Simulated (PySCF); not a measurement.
Vertical excitations of a molecule C2H7FOSi2 from PySCF with TDDFT-PBE/def2-SVPD, as energy in eV (oscillator strength): 2.33 (0.000), 4.63 (0.010), 4.98 (0.004), 5.09 (0.039), 5.36 (0.052), 5.39 (0.017), 5.51 (0.013), 5.78 (0.002), 5.90 (0.249), 6.08 (0.051). Lowest triplet (TDA): 1.67 eV. Coordinates come from a B3LYP-D3(BJ)/def2-SVP optimisation. The values are those of a single conformer.

Question: Which molecule gave these data?
A) C[Si@H](F)C(=O)[SiH3]
B) F[Si@H]1C[SiH2]CO1
C) O[C@H]1[SiH2][SiH2][C@@H]1F
D) C[Si@@](F)([SiH3])C=O

Answer: A, C[Si@H](F)C(=O)[SiH3]
